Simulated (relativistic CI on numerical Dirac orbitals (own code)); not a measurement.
**One change at a time: Cm37+**

Base calculation: Dirac-Coulomb-Breit CI, KLI orbitals optimised for each configuration, a model potential for QED, unscaled Slater integrals.

Configurations in the expansion (outside the closed core [Ar] 3d10): 4s2.4p6.4d10.4f13, 4s2.4p6.4d10.4f12.5s, 4s2.4p6.4d9.4f14, 4s2.4p6.4d10.4f11.5s2, 4s2.4p6.4d10.4f12.5p, 4s2.4p6.4d10.4f11.5s.5p, 4s2.4p5.4d10.4f14, 4s2.4p6.4d10.4f12.5d, 4s2.4p6.4d10.4f11.5p2, 4s2.4p6.4d10.4f11.5s.5d, 4s2.4p6.4d9.4f12.5s2, 4s.4p6.4d10.4f14, 4s2.4p6.4d8.4f14.5s, 4s2.4p6.4d9.4f13.5p, 4s2.4p6.4d10.4f12.6s, 4s2.4p6.4d10.4f12.5g. Levels of other configurations are missing.

The lowest level and the first level of each name with at least 55 % of one term (blank where a level has no safe partner in the second run):

| Level | Base (eV) | Shift (eV) |
| --- | --- | --- |
| 4s2.4p6.4d10.4f13 2F°_7/2 | 0.000 | 0.000 |
| 4s2.4p6.4d10.4f13 2F°_5/2 | 15.087 | -15.087 |
| 4s2.4p6.4d10.4f12.5s 4H_13/2 | 222.949 | +174.600 |
| 4s2.4p6.4d10.4f12.5s 2H_11/2 | 224.637 |  |
| 4s2.4p6.4d10.4f12.5s 4F_9/2 | 224.966 |  |
| 4s2.4p6.4d10.4f12.5s 4H_9/2 | 238.103 |  |
| 4s2.4p6.4d10.4f12.5s 4H_11/2 | 238.171 |  |
| 4s2.4p6.4d10.4f12.5s 4F_7/2 | 239.782 | +160.151 |
| 4s2.4p6.4d10.4f12.5s 4F_5/2 | 240.928 |  |
| 4s2.4p6.4d10.4f12.5s 4P_5/2 | 246.064 |  |
| 4s2.4p6.4d10.4f12.5s 2I_13/2 | 247.909 | +161.269 |
| 4s2.4p6.4d10.4f12.5s 2I_11/2 | 247.996 | +161.182 |
| 4s2.4p6.4d10.4f12.5s 4P_3/2 | 249.669 | +159.203 |
| 4s2.4p6.4d10.4f12.5s 2P_1/2 | 250.921 | +159.973 |
| 4s2.4p6.4d10.4f12.5s 4H_7/2 | 253.838 |  |
| 4s2.4p6.4d10.4f12.5s 2S_1/2 | 273.153 | +150.885 |
| 4s2.4p6.4d10.4f12.5p 4G°_11/2 | 301.469 | +157.020 |
| 4s2.4p6.4d10.4f12.5p 2K°_13/2 | 326.015 |  |
| 4s2.4p6.4d10.4f12.5p 2H°_11/2 | 326.790 |  |
| 4s2.4p6.4d9.4f14 2D_5/2 | 389.686 | -17.743 |
| 4s2.4p6.4d10.4f12.5p 4I°_15/2 | 403.966 | +56.669 |
| 4s2.4p6.4d10.4f12.5p 4H°_13/2 | 407.259 | +57.112 |

At this charge energies of transitions that change n are usually good to better than 1 %, and those within a shell (Δn = 0) to a few per cent.

(1) One thing was changed in a second run, which moved the levels as shown. Which?
A. Breit term removed
B. configuration mixing switched off
C. one mean potential for all configurations
D. QED terms removed
E. non-relativistic limit

Answers

(1) E. Non-relativistic limit. Without relativity the fine structure collapses and s electrons lose their extra binding.

LS names give the leading component of a level, which can be under half, so a name can repeat, a term be missing and a line seem to break the LS rules.

Time and hardware: of two timed runs behind this, the shorter needed 1 s of wall time and the longer 1.4 s, on one thread (processor not recorded).
